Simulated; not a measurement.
All-electron atom: Hs II in [Rn] 5f14 6d5 7s2 (the NIST ground configuration). Calculated with a radial shooting solver on a logarithmic mesh with Libxc functionals: Dirac Kohn-Sham, PBE, spin-unpolarised, spherical densities, finite nucleus; open shells fill j = l - 1/2 first; Fermi nuclear charge, rms radius 5.97 fm (estimated from 0.836 A^(1/3) + 0.57 fm).

Normalised radial functions P(r) = r R(r) (large component), r in bohr:

r,5f5/2
0.002579,0.0000
0.003524,0.0000
0.004814,0.0000
0.006576,0.0001
0.008913,0.0004
0.01218,0.0011
0.01663,0.0030
0.02273,0.0083
0.03105,0.0222
0.04241,0.0555
0.05794,0.1279
0.07916,0.2628
0.1081,0.4623
0.1466,0.6513
0.2002,0.6671
0.2735,0.3124
0.3737,-0.3828
0.5105,-1.0416
0.6975,-1.2378
0.9529,-0.9579
1.302,-0.5259
1.778,-0.2066
2.41,-0.0582
3.293,-0.0100
4.498,-0.0009
6.146,0.0000
8.396,0.0000

5f5/2: eigenvalue -53.883 eV, 1 radial node at r = 0.318 bohr, <r> = 0.793 bohr, 90 % of the charge inside 1.21 bohr.

Cost: the calculation behind this took 0.25 s on one thread (processor not recorded).
